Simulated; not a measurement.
Compare A (`CC(C)([SiH3])S`) with its isomer B (`CC(C)S[SiH3]`).

Gas-phase electronic energies from the program, PBE0-D4/def2-TZVP geometries. CCSD(T)/CBS adds triple-zeta CCSD(T) − MP2 to the extrapolated MP2 energy (def2 sets, frozen cores). Functionals use def2-TZVPP. B3LYP here is the variant with VWN-RPA as its local correlation; programs differ in this. One conformer a species, not always the lowest.

A:

```xyz
15

C    -0.176    1.434    0.337
C     0.253    0.026   -0.062
C     0.267   -0.901    1.149
Si   -0.946   -0.656   -1.369
S     1.883    0.052   -0.875
H    -1.178    1.426    0.779
H     0.512    1.843    1.086
H    -0.179    2.113   -0.518
H     0.582   -1.911    0.881
H     0.961   -0.524    1.908
H    -0.726   -0.957    1.608
H    -2.301   -0.705   -0.756
H    -0.544   -2.026   -1.779
H    -0.980    0.235   -2.558
H     2.572    0.552    0.169
```

B:

```xyz
15

C    -1.2092   -0.8051    0.1210
C     0.2015   -0.4784   -0.3276
C     1.0475   -1.7269   -0.4987
S     1.0736    0.6068    0.8761
Si    0.0764    2.4545    0.5602
H    -1.1951   -1.3217    1.0835
H    -1.6937   -1.4571   -0.6124
H    -1.8218    0.0916    0.2302
H     0.1737    0.0671   -1.2754
H     0.5788   -2.3967   -1.2250
H     2.0513   -1.4838   -0.8498
H     1.1372   -2.2656    0.4482
H     0.8477    3.4685    1.3201
H    -1.3323    2.4549    1.0393
H     0.0642    2.7919   -0.8895
```

(1) Which is lower in electronic energy at CCSD(T)/CBS, and by how much? (Best estimate.)

(2) Give E(B) − E(A) in kcal/mol with PBE-D4, CCSD(T)/def2-TZVPP, B3LYP, HF/def2-TZVPP, B2PLYP, r2SCAN-D4, B3LYP-D4. (Estimate.)

Largest T1 diagnostic: 0.010.

## Answers

(1) The calculation gave: B, by 16.5 kcal/mol.

(2) The program gave: PBE-D4 -16.9, CCSD(T)/def2-TZVPP -15.9, B3LYP -18.2, HF/def2-TZVPP -19.4, B2PLYP -17.4, r2SCAN-D4 -17.5, B3LYP-D4 -17.0. None reverses the order clearly.

The D4 term adds +1.2 kcal/mol with B3LYP and +0.6 kcal/mol with PBE0; it sums over pairs of atoms, weighted by their polarisabilities, and B3LYP, whose exchange is more repulsive, gets the larger term. In def2-TZVPP, CCSD(T) changes the Hartree–Fock value by +3.5 kcal/mol (the triples alone add +0.3 kcal/mol) and MP2 changes it by +3.4 kcal/mol.

Wall-clock times of runs on species here (15 atoms): PBE0-D4/def2-TZVPP single point (2 runs), 1.9 to 4.2 s each; PBE-D4/def2-TZVPP single point (2 runs), 2.6 to 4.4 s each; r2SCAN-D4/def2-TZVPP single point (2 runs), 2.8 to 4.5 s each; B3LYP-D4/def2-TZVPP single point (2 runs), 3.2 to 4.9 s each; CCSD(T)/def2-TZVPP single point (2 runs), 4.7 to 5.5 s each; PBE0-D4/def2-TZVP relaxation (2 runs), 15 to 18 s each. They ran on one NVIDIA H100 GPU, with 2 threads of AMD EPYC 7R13. The hosts and some GPUs were shared with other jobs. The program was a development build.
